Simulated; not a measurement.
Reactions of C₂H₆SSe, SMILES `CSC[SeH]`.

Program: an electronic-structure code. Geometries: PBE0-D4/def2-TZVP. ΔE: electronic, gas phase. CCSD(T)/CBS is the MP2 limit (def2-TZVPP, def2-QZVPP) plus CCSD(T) − MP2 in def2-TZVPP, frozen cores. This one scheme is used for every species. DFT in def2-TZVPP. For Ga, Ge, Se outer-core shells are correlated without core-valence functions, which leaves a few kJ/mol of doubt a bond. Scalar relativity is left out up to krypton. Each species was taken in one conformer, which may not be the lowest.

```
                                                   reaction  ωB97X-V (kJ/mol)  CCSD(T)/CBS(def2) (kJ/mol)
                  `CSC[SeH]` + `OCF` → `OC(F)[SeH]` + `CSC`                -2                           4
                  `CSC[SeH]` + `C#CC` → `C#CC[SeH]` + `CSC`                13                          15
        `CSC[SeH]` + disilane → `[SiH3][SiH2][SeH]` + `CSC`              -103                        -104
                  `CSC[SeH]` + `OPO` → `OP(O)[SeH]` + `CSC`               -68                         -69
                           `CSC[SeH]` + H–F → `CSCF` + H₂Se                25                          45
                  `CSC[SeH]` + SiH₄ → `[SiH3][SeH]` + `CSC`              -100                        -100
               `CSC[SeH]` + `C=CS` → `C=C(S)C[SeH]` + CH₃SH               -14                         -16
        `CSC[SeH]` + `[CH3][GaH2]` → `[GaH2][SeH]` + `CCSC`              -131                        -130
`CSC[SeH]` + `Cl[CH2][GeH3]` → `Cl[CH2][GeH2][SeH]` + `CSC`              -102                        -101
```

Largest T1 diagnostic: 0.013, for `OPO`.

Wall-clock times of runs on species here (2 to 12 atoms): PBE0-D4/def2-TZVPP single point (23 runs), 0.15 to 12 s each; PBE0-D4/def2-TZVP relaxation (23 runs), 0.76 s to 2 min each; MP2/def2-QZVPP single point (17 runs), 4.3 to 69 s each; PBE0-D4/def2-TZVP vibrational analysis (20 runs), 1.2 s to 5.5 min each. They ran on 2 to 4 threads of various AMD EPYC, Arm Neoverse and Intel Xeon processors (where recorded). Some hosts were shared with other jobs. The program was a development build.
